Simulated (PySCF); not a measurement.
## Broadened absorption spectrum of C5H15NSi

C₅H₁₅NSi.
SMILES with atom numbers: `[CH3:1][C:2]([CH3:3])([CH3:4])[SiH2:5][CH2:6][NH2:7]` (hydrogens: H8, H9, H10 on C1; H11, H12, H13 on C3; H14, H15, H16 on C4; H17, H18 on Si5; H19, H20 on C6; H21, H22 on N7)

Computed, not measured: PySCF 2.14.0, density-fitted response routines, TDDFT CAM-B3LYP/def2-SVPD, vertical, gas phase, core orbitals frozen in the response. One conformer (not necessarily the lowest) at the PBE0-D3(BJ)/def2-SVP geometry, without solvent, vibrations or thermal averaging. Torsions of this conformer, `[CH3:1][C:2]([CH3:3])([CH3:4])[SiH2:5][CH2:6][NH2:7]`: C1–C2–Si5–C6 -48°, C2–Si5–C6–N7 -55°, H–N7–C6–Si5 179°, H–N7–C6–Si5 -63°.

Broadening: Gaussians 0.5 eV wide at half height, area fixed by f = 4.319×10⁻⁹ ∫ε dν̃. The width is an assumption, not a result. The curve ends short of the highest state used, and states not computed would add to its high-energy end.

(λ (nm), ε (L mol⁻¹ cm⁻¹)): (160.0, 4062), (162.5, 3106), (164.9, 2886), (167.4, 2893), (169.8, 2680), (172.2, 2123), (174.7, 1378), (177.1, 759), (179.6, 342), (182.0, 137), (184.5, 52), (186.9, 36), (189.4, 60), (191.8, 115), (194.2, 196), (196.7, 294), (199.1, 375), (201.6, 423), (204.0, 419), (206.5, 369), (208.9, 293), (211.4, 208), (213.8, 137), (216.2, 83), (218.7, 45), (221.1, 23), (223.6, 11), (226.0, 5), (228.5, 2), (230.9, 1)

Q: Where are the band maxima, and which computed states make them?

A: 203 nm (6.12 eV), ε about 430, made up of S1 (100%); 167 nm (7.43 eV), ε about 2900, made up of S2 (36%), S3 (43%) and S5 (10%) (hardly more than a shoulder) (ε in L mol⁻¹ cm⁻¹; maxima over ε = 5, shares over 10%). At its high-energy end, 7.75 eV, the curve is still rising (ε about 4100, from S5, S6, S7 and S8). The states used: S1 6.12 eV (f 0.0079); S2 7.29 eV (f 0.024); S3 7.39 eV (f 0.024); S4 7.51 eV (f 0.0015); S5 7.72 eV (f 0.014); S6 7.86 eV (f 0.027); S7 8.11 eV (f 0.065); S8 8.14 eV (f 0.068); S9 8.17 eV (f 0.0005); S10 8.35 eV (f 0.025).

Q: What would ε be at 7.43 eV, the highest of these maxima, with half the width (0.25 eV)?

A: About 3630 L mol⁻¹ cm⁻¹ against 2900, a factor of about 1.3; a lone state at its own centre would give exactly 2.

Q: Coming from long wavelengths, where does ε first pass 100 L mol⁻¹ cm⁻¹?

A: At about 215 nm (5.76 eV), 0.36 eV below S1.

Q: On this curve, what absorbance would a 10⁻⁴ mol/L sample give at 222 nm over a 1 cm path?

A: 222 nm is 5.585 eV, where ε is about 18 L mol⁻¹ cm⁻¹, so A = ε c l ≈ 0.0018 (Beer–Lambert, with the gas-phase spectrum and the assumed width).

All these states lie below the vertical ionisation energy of 9.05 eV (ΔSCF).

Time: 8.3 min; peak memory 1.3 GiB. Hardware: one thread of an Arm Neoverse N1, shared host with 64 logical CPUs at a one-minute load of 60.
